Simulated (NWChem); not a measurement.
|  | SMILES | formula | geometry optimised at |
|---|---|---|---|
| A | O[Si](Cl)(Cl)Br | SiHOBrCl2 | PBE0/def2-SVP |
| B | Cl[SiH2]C=C | C2H5ClSi | PBE0/def2-SVP |
| C | C(F)(F)=C=C(Cl)F | C3ClF3 | B3LYP/6-31G* (spherical d) |
| D | [SiH](F)(Cl)C | CH4ClFSi | PBE0/def2-SVP |

**Question.** Rank by solvation free energy in water, lowest first, as NWChem gives it at PBE/def2-SVP with SMD on gas-phase geometries. Flexible species stand in one conformer each, which need not be the lowest.

**Answer.** A (-4.3 kcal/mol), D (0.3 kcal/mol), B (1.6 kcal/mol), C (4.1 kcal/mol)
